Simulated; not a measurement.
Born–Oppenheimer molecular dynamics of CH9BN2S (14 atoms, charge 0, multiplicity 1). It starts at the highest image of a converged band. Of that band: The profile has 2 maxima (images 3, 6) with wells between them (image 5): this band takes more than one step, which may be the mechanism or a detour left from its start path. A vibrational analysis at the climbing image gives one clearly imaginary mode, 620i cm⁻¹: a first-order saddle point.

Computed with RKS PBE/def2-SVP.

```yaml
ensemble: NVE (velocity Verlet)
time_step: 0.5 fs
steps_asked: 200
starting_velocities_drawn_for: 100 K
seed: 4878
```

Frames 1 fs apart, positions in Å, forces in eV/Å.

Velocities at 75 fs (Å/ps):

```
B 2.80 -5.54 1.94
N 2.70 -6.21 4.05
H 7.47 -3.09 7.63
H -3.84 -15.32 -6.57
C 2.00 4.33 4.18
H 9.08 14.49 -17.54
H 4.69 6.94 2.16
H -12.66 10.86 12.18
N -5.15 8.21 3.34
H 6.69 33.20 -2.84
H 4.91 -4.27 1.72
S -1.04 -1.54 -5.22
H 2.36 -5.53 4.78
H -5.32 -8.48 -8.65
```

```xyz
14
Properties=species:S:1:pos:R:3:forces:R:3 time_fs=75 energy_less_start_eV=-0.219 T=242
B -0.153 0.596 0.182 0.34 -0.60 -0.60
N -0.053 -0.166 1.723 -1.05 0.82 0.87
H -0.930 -0.721 1.628 0.24 0.07 0.26
H 0.714 -0.825 1.789 0.61 -0.45 0.04
C 1.249 0.353 -0.570 0.06 -0.75 0.13
H 1.426 -0.746 -0.656 0.27 -0.02 0.21
H 1.180 0.661 -1.620 -0.01 0.43 -0.32
H 2.136 0.841 -0.117 0.05 -0.07 0.00
N -1.297 -0.106 -0.478 0.06 -0.89 0.42
H -2.167 0.409 -0.486 -0.52 0.36 0.00
H -1.096 -0.332 -1.445 0.09 -0.24 -0.43
S -0.389 2.394 0.368 -0.21 1.92 0.64
H -1.732 2.412 0.627 0.06 0.02 0.03
H -0.077 0.425 2.609 0.02 -0.60 -1.24
14
Properties=species:S:1:pos:R:3:forces:R:3 time_fs=76 energy_less_start_eV=-0.239 T=255
B -0.150 0.590 0.184 0.25 -0.48 -0.58
N -0.051 -0.172 1.727 -0.75 0.47 0.34
H -0.922 -0.724 1.637 -0.01 -0.04 0.19
H 0.713 -0.843 1.783 0.49 -0.26 0.09
C 1.251 0.357 -0.565 -0.08 -0.61 -0.12
H 1.436 -0.732 -0.672 0.32 -0.24 0.27
H 1.184 0.670 -1.619 -0.02 0.44 -0.16
H 2.123 0.851 -0.105 0.20 -0.03 0.04
N -1.302 -0.098 -0.474 -0.05 -0.90 0.10
H -2.162 0.444 -0.489 -0.28 0.19 -0.06
H -1.091 -0.337 -1.445 -0.05 -0.13 -0.09
S -0.390 2.393 0.363 -0.14 1.86 0.67
H -1.730 2.407 0.632 0.02 0.03 0.03
H -0.082 0.414 2.595 0.10 -0.30 -0.72
14
Properties=species:S:1:pos:R:3:forces:R:3 time_fs=77 energy_less_start_eV=-0.239 T=254
B -0.147 0.584 0.185 0.14 -0.35 -0.54
N -0.049 -0.178 1.732 -0.24 -0.25 -0.50
H -0.913 -0.727 1.647 -0.27 -0.17 0.13
H 0.716 -0.862 1.777 0.19 0.09 0.13
C 1.253 0.360 -0.561 -0.14 -0.48 -0.42
H 1.450 -0.720 -0.686 0.34 -0.38 0.30
H 1.189 0.683 -1.620 -0.02 0.40 0.07
H 2.113 0.861 -0.092 0.31 0.00 0.06
N -1.308 -0.091 -0.471 -0.29 -0.82 -0.23
H -2.160 0.480 -0.492 0.09 -0.08 -0.12
H -1.086 -0.344 -1.446 -0.20 -0.01 0.27
S -0.391 2.393 0.358 -0.06 1.78 0.69
H -1.727 2.402 0.637 -0.02 0.03 0.04
H -0.086 0.400 2.575 0.16 0.24 0.13
14
Properties=species:S:1:pos:R:3:forces:R:3 time_fs=78 energy_less_start_eV=-0.203 T=231
B -0.144 0.578 0.185 0.01 -0.22 -0.49
N -0.047 -0.184 1.736 0.22 -1.05 -1.38
H -0.907 -0.732 1.659 -0.44 -0.25 0.07
H 0.722 -0.881 1.773 -0.12 0.43 0.17
C 1.255 0.363 -0.557 -0.08 -0.39 -0.67
H 1.466 -0.712 -0.697 0.34 -0.40 0.31
H 1.193 0.700 -1.620 -0.02 0.33 0.29
H 2.106 0.872 -0.079 0.32 -0.01 0.05
N -1.313 -0.084 -0.467 -0.50 -0.70 -0.46
H -2.158 0.516 -0.497 0.42 -0.35 -0.15
H -1.084 -0.350 -1.444 -0.31 0.08 0.50
S -0.392 2.392 0.353 0.01 1.69 0.71
H -1.724 2.397 0.643 -0.06 0.03 0.05
H -0.089 0.389 2.555 0.20 0.82 1.00
14
Properties=species:S:1:pos:R:3:forces:R:3 time_fs=79 energy_less_start_eV=-0.176 T=214
B -0.141 0.571 0.186 -0.12 -0.10 -0.42
N -0.045 -0.190 1.739 0.39 -1.51 -1.82
H -0.906 -0.739 1.671 -0.45 -0.23 0.03
H 0.726 -0.896 1.770 -0.31 0.65 0.21
C 1.257 0.366 -0.554 0.09 -0.37 -0.82
H 1.486 -0.707 -0.705 0.29 -0.29 0.32
H 1.197 0.721 -1.618 -0.01 0.24 0.45
H 2.101 0.882 -0.065 0.26 -0.07 0.01
N -1.319 -0.078 -0.464 -0.61 -0.61 -0.50
H -2.151 0.549 -0.503 0.59 -0.53 -0.18
H -1.084 -0.356 -1.438 -0.37 0.11 0.53
S -0.393 2.393 0.349 0.06 1.59 0.74
H -1.722 2.392 0.649 -0.07 0.03 0.05
H -0.089 0.385 2.545 0.24 1.08 1.40
14
Properties=species:S:1:pos:R:3:forces:R:3 time_fs=80 energy_less_start_eV=-0.193 T=225
B -0.137 0.564 0.185 -0.25 0.00 -0.35
N -0.043 -0.198 1.741 0.21 -1.32 -1.53
H -0.908 -0.748 1.684 -0.30 -0.12 0.02
H 0.727 -0.905 1.770 -0.30 0.68 0.25
C 1.259 0.369 -0.552 0.33 -0.41 -0.84
H 1.509 -0.705 -0.710 0.22 -0.10 0.31
H 1.201 0.743 -1.611 -0.01 0.16 0.51
H 2.099 0.891 -0.051 0.14 -0.14 -0.06
N -1.325 -0.072 -0.462 -0.56 -0.58 -0.34
H -2.139 0.576 -0.511 0.55 -0.55 -0.18
H -1.087 -0.361 -1.426 -0.35 0.06 0.35
S -0.394 2.394 0.345 0.10 1.48 0.76
H -1.721 2.388 0.656 -0.07 0.03 0.05
H -0.088 0.391 2.547 0.29 0.81 1.05
14
Properties=species:S:1:pos:R:3:forces:R:3 time_fs=81 energy_less_start_eV=-0.226 T=245
B -0.134 0.557 0.185 -0.37 0.09 -0.27
N -0.041 -0.206 1.742 -0.24 -0.62 -0.76
H -0.914 -0.759 1.697 -0.06 0.04 0.02
H 0.726 -0.907 1.772 -0.11 0.51 0.28
C 1.261 0.371 -0.550 0.60 -0.49 -0.72
H 1.534 -0.704 -0.712 0.12 0.12 0.29
H 1.205 0.767 -1.599 -0.01 0.10 0.45
H 2.099 0.899 -0.038 0.01 -0.21 -0.13
N -1.331 -0.067 -0.459 -0.38 -0.62 -0.04
H -2.121 0.598 -0.520 0.33 -0.41 -0.19
H -1.094 -0.366 -1.412 -0.28 -0.05 0.02
S -0.396 2.395 0.341 0.11 1.37 0.78
H -1.720 2.384 0.663 -0.05 0.03 0.04
H -0.084 0.405 2.560 0.34 0.17 0.23
14
Properties=species:S:1:pos:R:3:forces:R:3 time_fs=82 energy_less_start_eV=-0.228 T=247
B -0.132 0.550 0.184 -0.46 0.16 -0.19
N -0.039 -0.215 1.742 -0.78 0.21 0.00
H -0.919 -0.769 1.711 0.17 0.20 0.03
H 0.724 -0.904 1.776 0.19 0.20 0.29
C 1.263 0.373 -0.548 0.82 -0.57 -0.50
H 1.560 -0.702 -0.712 0.02 0.29 0.24
H 1.208 0.792 -1.583 -0.01 0.06 0.28
H 2.098 0.905 -0.026 -0.09 -0.26 -0.17
N -1.338 -0.062 -0.457 -0.09 -0.76 0.31
H -2.101 0.617 -0.532 -0.02 -0.15 -0.19
H -1.104 -0.371 -1.397 -0.18 -0.20 -0.34
S -0.397 2.397 0.337 0.10 1.24 0.80
H -1.720 2.380 0.670 -0.01 0.03 0.03
H -0.076 0.420 2.575 0.35 -0.46 -0.59
14
Properties=species:S:1:pos:R:3:forces:R:3 time_fs=83 energy_less_start_eV=-0.205 T=233
B -0.130 0.544 0.183 -0.53 0.23 -0.14
N -0.037 -0.224 1.743 -1.19 0.89 0.49
H -0.924 -0.777 1.724 0.33 0.28 0.03
H 0.724 -0.900 1.783 0.49 -0.11 0.28
C 1.267 0.374 -0.547 0.95 -0.62 -0.23
H 1.586 -0.697 -0.709 -0.07 0.38 0.17
H 1.212 0.818 -1.565 -0.01 0.04 0.06
H 2.097 0.909 -0.016 -0.14 -0.26 -0.17
N -1.345 -0.057 -0.454 0.19 -0.93 0.55
H -2.081 0.634 -0.545 -0.36 0.15 -0.20
H -1.115 -0.378 -1.386 -0.09 -0.32 -0.57
S -0.398 2.399 0.333 0.09 1.12 0.83
H -1.720 2.376 0.678 0.03 0.04 0.02
H -0.065 0.431 2.584 0.31 -0.87 -1.09
14
Properties=species:S:1:pos:R:3:forces:R:3 time_fs=84 energy_less_start_eV=-0.197 T=228
B -0.128 0.537 0.182 -0.56 0.29 -0.11
N -0.037 -0.232 1.744 -1.26 1.21 0.63
H -0.925 -0.782 1.738 0.36 0.28 0.02
H 0.728 -0.897 1.793 0.61 -0.29 0.24
C 1.271 0.375 -0.547 0.97 -0.61 0.02
H 1.611 -0.689 -0.704 -0.13 0.35 0.08
H 1.215 0.844 -1.545 0.00 0.02 -0.17
H 2.094 0.910 -0.007 -0.13 -0.22 -0.12
N -1.351 -0.053 -0.451 0.36 -1.07 0.53
H -2.064 0.652 -0.560 -0.53 0.31 -0.20
H -1.127 -0.388 -1.379 -0.06 -0.35 -0.55
S -0.399 2.401 0.330 0.07 0.99 0.85
H -1.719 2.373 0.686 0.07 0.04 0.01
H -0.051 0.434 2.583 0.23 -0.97 -1.22
14
Properties=species:S:1:pos:R:3:forces:R:3 time_fs=85 energy_less_start_eV=-0.220 T=242
B -0.127 0.531 0.181 -0.56 0.35 -0.11
N -0.037 -0.239 1.745 -0.92 1.09 0.44
H -0.923 -0.785 1.752 0.26 0.19 0.01
H 0.738 -0.896 1.805 0.47 -0.25 0.17
C 1.276 0.375 -0.546 0.86 -0.50 0.20
H 1.635 -0.677 -0.699 -0.15 0.22 -0.03
H 1.219 0.870 -1.528 0.01 -0.02 -0.32
H 2.091 0.909 0.000 -0.06 -0.13 -0.04
N -1.358 -0.050 -0.447 0.33 -1.07 0.26
H -2.052 0.673 -0.577 -0.46 0.25 -0.18
H -1.140 -0.401 -1.378 -0.08 -0.28 -0.30
S -0.400 2.404 0.327 0.07 0.86 0.86
H -1.718 2.370 0.694 0.10 0.04 0.00
H -0.035 0.428 2.570 0.14 -0.75 -0.97
14
Properties=species:S:1:pos:R:3:forces:R:3 time_fs=86 energy_less_start_eV=-0.242 T=256
B -0.126 0.526 0.180 -0.54 0.40 -0.13
N -0.038 -0.246 1.746 -0.27 0.58 -0.07
H -0.918 -0.787 1.766 0.05 0.03 0.02
H 0.752 -0.897 1.819 0.12 -0.07 0.06
C 1.281 0.375 -0.545 0.67 -0.30 0.27
H 1.658 -0.664 -0.694 -0.15 0.01 -0.15
H 1.222 0.896 -1.513 0.02 -0.10 -0.37
H 2.086 0.907 0.008 0.04 -0.02 0.07
N -1.364 -0.048 -0.444 0.13 -0.92 -0.17
H -2.044 0.697 -0.596 -0.19 -0.02 -0.11
H -1.153 -0.417 -1.380 -0.12 -0.16 0.08
S -0.401 2.407 0.324 0.09 0.74 0.87
H -1.716 2.368 0.702 0.10 0.05 -0.01
H -0.018 0.415 2.549 0.05 -0.22 -0.37
```

Of the whole run (100 fs, mean temperature of the second half 259 K): The conserved energy stayed within 0.097 meV per atom of its start (net change 0.016 meV per atom), so the integration is sound. The kinetic energy rose, since the run started high on the potential surface and went downhill. A run of 0.1 ps of so small a system gives no equilibrium averages. The orbitals stay closed-shell, which can raise the energy where a bond breaks towards radicals; this wasn't checked here.

The run took 2.2 min on 4 threads of Intel(R) Xeon(R) 6975P-C (Granite Rapids), on a shared host, peak memory 0.18 GiB.
